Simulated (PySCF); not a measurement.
Unknown compound

Molecular formula: C6H11NO2. Simulated spectra:

1H NMR (600 MHz, computed): δ 3.91 (m, 1H), 1.97 (m, 2H), 1.78 (m, 2H), 1.74 (m, 2H), 1.56 (m, 1H), 1.21 (m, 2H), 1.19 (m, 1H).

13C{1H} NMR (computed): δ 89.2 (CH), 34.9 (CH2), 28.4 (CH2), 28.0 (CH2).

- coordinates at the PBE0-D3(BJ)/def2-SVP level
- B3LYP/pcSseg-1 with gauge-including orbitals
- program: PySCF 2.14.0 with density-fitted response routines
- a single conformation, no relativistic terms, no solvent, averaged over atoms made equivalent by symmetry, fast rotation or ring inversion

δ = σ(ref) − σ, references computed at the same level: TMS for 1H (σref 31.38) and 13C (σref 179.24).

Deduce the structure.

Answers


1. The formula gives 2 degrees of unsaturation (1 ring in the answer).
2. 4 carbon signals for 6 carbons: some carbons are equivalent by symmetry or fast rotation.
3. Carbon types of the structure: 1 × CH, 5 × CH2, which accounts for all hydrogens.
4. δC 89.2: sp3 CH bonded to N; pulled downfield by the heteroatom.
5. δC 34.9, 28.4, 28.0: sp3 CH2 in a ring; aliphatic region, no heteroatom directly attached.
6. δH 3.91: hydrogen on an sp3 CH bonded to N; its carbon carries N, hence the downfield position.
7. δH 1.97, 1.78, 1.74, 1.56, 1.21, 1.19: hydrogen on an sp3 CH2 in a ring.

The compound is `O=[N+]([O-])C1CCCCC1`.

The shifts were computed for this structure.

Shifts are as computed. Against solution values, carbons near 30 ppm lie about +2 ppm off and those near 130 ppm about +6 ppm. Of 1211 compounds with measured shifts, 218 miss one by over three times the rms of a fit or turn the order of signals round; such compounds aren't used in these exercises. No couplings were computed; multiplicities are counted from neighbouring protons, with m where these are inequivalent, close in shift, in a saturated or five-membered ring or joined by F or P, and br s for small geminal =CH2 splittings.

Timing: the B3LYP/pcSseg-1 NMR shielding run behind this (20 atoms in its input) took 30 s on one thread of Arm Neoverse V2, with a peak memory of 1.1 GiB. The host was shared with other jobs, which can slow a run.
